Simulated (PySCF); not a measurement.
# Gas-phase XPS of `[H]/N=C\C(=C)[SiH2]F`, computed

Species: C3H6FNSi.
Structure used (GFN2-xTB), in Å, numbered top down from 1:
```
atom  x, y, z in Å
C1     0.157    1.535   -0.860
C2    -0.083    0.367   -0.260
C3    -1.468   -0.114   -0.188
N4    -1.920   -1.118    0.419
Si5    1.310   -0.682    0.477
F6     1.045   -0.831    2.062
H7     1.149    1.947   -0.942
H8    -0.640    2.131   -1.282
H9    -2.202    0.480   -0.731
H10   -1.230   -1.662    0.936
H11    2.592   -0.006    0.374
H12    1.291   -2.048   -0.030
```

Theory: delta-SCF UKS SCAN, pcX-2 on the ionised atom, pcseg-1 elsewhere, spin-free X2C (PySCF). These are vertical core ionisation energies against the vacuum level, from separate self-consistent calculations with and without the core hole.

Question: Give the core binding energies atom by atom.

Answer: 
```
atom(s)                      environment     level  binding energy (eV)  2p1/2 (eV)  above the level's lowest (eV)  count
    Si5           fluorine-bound silicon     Si 1s              1848.02           –                           0.00      1
     F6           silicon-bound fluorine      F 1s               692.36           –                           0.00      1
     N4                   imine nitrogen      N 1s               404.42           –                           0.00      1
     C3                     imine carbon      C 1s               292.12           –                          +1.26      1
     C1             terminal =CH2 carbon      C 1s               290.96           –                          +0.10      1
     C2  fully substituted alkene carbon      C 1s               290.86           –                           0.00      1
    Si5           fluorine-bound silicon  Si 2p3/2               108.13      108.76                           0.00      1
```

Lowest listed C 1s: C2, bonded to C (double bond), C and Si. Highest, 1.26 eV above it: C3, bonded to N (double bond), C and H.

Question: Which effective nuclear charge Zeff reproduces each element's mean 1s value in the hydrogen-like formula E = 13.606 eV × Zeff²?

Answer: C (Z = 6): mean 291.3 eV, Zeff = 4.63, Z − Zeff = 1.37; N (Z = 7): mean 404.4 eV, Zeff = 5.45, Z − Zeff = 1.55; F (Z = 9): mean 692.4 eV, Zeff = 7.13, Z − Zeff = 1.87; Si (Z = 14): mean 1848.0 eV, Zeff = 11.65, Z − Zeff = 2.35. Means run over the listed sites, weighted by atom count.

The unrestricted hole states depart most from a pure doublet (⟨S²⟩ = 0.75; over 0.85 named) for C 1s of C3 (0.87), which makes this value less certain. The 2p values add to the ΔSCF energy of one spin-free hole a correction within the shell (spin–orbit coupling, ligand field). 2p1/2 minus 2p3/2 (ligand field included): Si 0.63 eV. One conformer (not necessarily the lowest) at the GFN2-xTB geometry, without solvent, vibrations or thermal averaging.

Time and hardware: a run of the PySCF calculation behind this (12 atoms in its input) needed 1.9 min on one thread of Arm Neoverse N1, with a peak memory of 0.5 GiB. The host was shared with other jobs, which can slow a run.
